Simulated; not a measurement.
The numbers below are computed, except where a source is named.
Species: Pd IV. Configuration: [Ar] 3d10 4s2 4p5 4d7 5s1 (not the ground configuration).

Level of theory: Dirac Kohn-Sham, LDA (Slater exchange, Perdew-Wang correlation), spin-unpolarised, spherical densities, finite nucleus; open shells are shared between the two j in proportion to 2j + 1; Fermi nuclear charge, rms radius 4.5318 fm (a radial shooting solver on a logarithmic mesh with Libxc functionals).

Energy parts (Ry):
| part | energy |
|---|---|
| total | -10074.77430 |
| kinetic | 10520.37440 |
| electron-nucleus | -24279.79075 |
| Hartree | 3959.73705 |
| exchange-correlation | -275.09501 |

Orbitals (lengths in bohr, moments of r in powers of bohr; <r^-3> diverges for s and p1/2; r(max) is where P^2 peaks; r(90%) holds 90 % of the orbital's charge):
1s1/2: occ. 2; eigenvalue (Ry) -1776.650; r(max) 0.02068; r(90%) 0.0572; small-component weight 2.83e-02
2s1/2: occ. 2; eigenvalue (Ry) -262.5900; r(max) 0.1171; r(90%) 0.214; small-component weight 5.90e-03
2p1/2: occ. 2; eigenvalue (Ry) -244.0054; r(max) 0.09051; r(90%) 0.192; small-component weight 5.92e-03
2p3/2: occ. 4; eigenvalue (Ry) -232.3060; <r^-3> 3249; r(max) 0.09469; r(90%) 0.199; small-component weight 5.69e-03
3s1/2: occ. 2; eigenvalue (Ry) -50.33268; r(max) 0.3423; r(90%) 0.560; small-component weight 1.64e-03
3p1/2: occ. 2; eigenvalue (Ry) -42.98636; r(max) 0.3286; r(90%) 0.561; small-component weight 1.59e-03
3p3/2: occ. 4; eigenvalue (Ry) -40.94491; <r^-3> 575.9; r(max) 0.3384; r(90%) 0.576; small-component weight 1.53e-03
3d3/2: occ. 4; eigenvalue (Ry) -27.88251; <r^-3> 87.83; r(max) 0.2802; r(90%) 0.564; small-component weight 1.42e-03
3d5/2: occ. 6; eigenvalue (Ry) -27.47478; <r^-3> 82.90; r(max) 0.2830; r(90%) 0.569; small-component weight 1.40e-03
4s1/2: occ. 2; eigenvalue (Ry) -9.76200; r(max) 0.8451; r(90%) 1.35; small-component weight 4.27e-04
4p1/2: occ. 1.66667; eigenvalue (Ry) -7.43710; r(max) 0.8826; r(90%) 1.46; small-component weight 3.76e-04
4p3/2: occ. 3.33333; eigenvalue (Ry) -7.08479; <r^-3> 99.54; r(max) 0.9066; r(90%) 1.50; small-component weight 3.59e-04
4d3/2: occ. 2.8; eigenvalue (Ry) -3.49033; <r^-3> 10.23; r(max) 1.032; r(90%) 1.93; small-component weight 2.41e-04
4d5/2: occ. 4.2; eigenvalue (Ry) -3.44390; <r^-3> 9.588; r(max) 1.041; r(90%) 1.95; small-component weight 2.37e-04
5s1/2: occ. 1; eigenvalue (Ry) -2.44039; r(max) 2.096; r(90%) 3.30; small-component weight 8.56e-05
5p1/2: occ. 0; eigenvalue (Ry) -1.89067; r(max) 2.368; r(90%) 3.77; small-component weight 6.79e-05
5p3/2: occ. 0; eigenvalue (Ry) -1.84095; <r^-3> 14.17; r(max) 2.427; r(90%) 3.86; small-component weight 6.56e-05
5d3/2: occ. 0; eigenvalue (Ry) -1.09815; <r^-3> 1.355; r(max) 3.299; r(90%) 5.27; small-component weight 4.15e-05
5d5/2: occ. 0; eigenvalue (Ry) -1.09197; <r^-3> 1.287; r(max) 3.320; r(90%) 5.30; small-component weight 4.12e-05
6s1/2: occ. 0; eigenvalue (Ry) -1.01905; r(max) 4.536; r(90%) 6.58; small-component weight 3.00e-05
4f5/2: occ. 0; eigenvalue (Ry) -0.80052; <r^-3> 0.1219; r(max) 3.070; r(90%) 5.58; small-component weight 2.87e-05
4f7/2: occ. 0; eigenvalue (Ry) -0.80021; <r^-3> 0.1209; r(max) 3.073; r(90%) 5.59; small-component weight 2.86e-05

The highest occupied level is 5s1/2 at -33.203 eV. The electron density at the nucleus is 1.323e+05 e/bohr^3. The density falls to 0.001 e/bohr^3 at r = 3.52 bohr. Summed over all electrons, <r^2> = 29.79 bohr^2, which gives a Langevin (diamagnetic) susceptibility term of -23.6 x 10^-6 cm^3/mol.

Timing: the run behind this took 0.19 s (wall time) on one thread (processor not recorded).
